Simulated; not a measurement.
Reactions of `O[SiH](Cl)[SiH2]F`.

Program: an electronic-structure code. Geometries: PBE0-D4/def2-TZVP. ΔE: electronic, gas phase. CCSD(T)/CBS is the MP2 limit (def2-TZVPP, def2-QZVPP) plus CCSD(T) − MP2 in def2-TZVPP, frozen cores. This one scheme is used for every species. DFT in def2-TZVPP. One conformer a species, not always the lowest.

```
                                                                               reaction  B2PLYP (eV)  ωB97M-V (eV)  HF/CBS(def2) (eV)  CCSD/CBS(def2) (eV)  CCSD(T)/CBS(def2) (eV)
  `O[SiH](Cl)[SiH2]F` + `O[SiH](O)C[SiH2]F` → `O[SiH](O)C[SiH](O)Cl` + `F[SiH2][SiH2]F`        -0.14         -0.18              -0.08                -0.15                   -0.17
                      `O[SiH](Cl)[SiH2]F` + `FB1CB1F` → `O[SiH](F)[SiH2]F` + `FB1CB1Cl`        -0.12         -0.08              -0.03                -0.11                   -0.13
                                  `O[SiH](Cl)[SiH2]F` + H₂O → `O[SiH2][SiH](O)Cl` + H–F         0.42          0.40               0.50                 0.41                    0.40
`O[SiH](Cl)[SiH2]F` + `O[SiH](O)C[SiH2]Cl` → `F[SiH2][SiH2]Cl` + `O[SiH](O)C[SiH](O)Cl`        -0.25         -0.28              -0.19                -0.25                   -0.27
                                   `O[SiH](Cl)[SiH2]F` + NH₃ → `N[SiH](O)[SiH2]F` + HCl         0.46          0.46               0.49                 0.46                    0.46
                              `O[SiH](Cl)[SiH2]F` + `C#N` → `N#C[SiH](Cl)[SiH2]F` + H₂O         0.68          0.68               0.77                 0.66                    0.63
                                           `O[SiH](Cl)[SiH2]F` → `O[SiH]` + `F[SiH2]Cl`         1.68          1.67               1.61                 1.75                    1.77
                                      `O[SiH](Cl)[SiH2]F` + H₂ → `O[SiH2][SiH2]F` + HCl         0.90          0.95               0.76                 0.89                    0.93
                `O[SiH](Cl)[SiH2]F` + `N#CC1CCCC1` → `N#C[SiH](Cl)[SiH2]F` + `OC1CCCC1`         1.45          1.43               1.52                 1.46                    1.44
                    `O[SiH](Cl)[SiH2]F` + `C/C=N/O` → `O[Si@H](Cl)[Si@@H](O)F` + `CC=N`        -2.93         -2.93              -3.11                -3.02                   -2.98
```

Largest T1 diagnostic: 0.016, for `O[SiH]`.

Wall times of runs on species here (2 to 16 atoms): PBE0-D4/def2-TZVPP single point (26 runs), 0.05 to 16 s each on 2 to 4 threads, plus one NVIDIA H100 GPU for 5 of the runs; wB97M-V/def2-TZVPP single point (26 runs), 0.15 to 20 s each on 2 to 4 threads, plus one NVIDIA H100 GPU for 5 of the runs; MP2/def2-QZVPP single point (15 runs), 3.6 to 35 s each on 2 to 4 threads, plus one NVIDIA H100 GPU for 5 of the runs; PBE0-D4/def2-TZVP vibrational analysis (18 runs), 0.15 s to 4.1 min each on 2 to 4 threads, plus one NVIDIA H100 GPU for 2 of the runs. They ran on various AMD EPYC, Arm Neoverse and Intel Xeon processors (where recorded). Some hosts and some GPUs were shared with other jobs. The program was a development build.
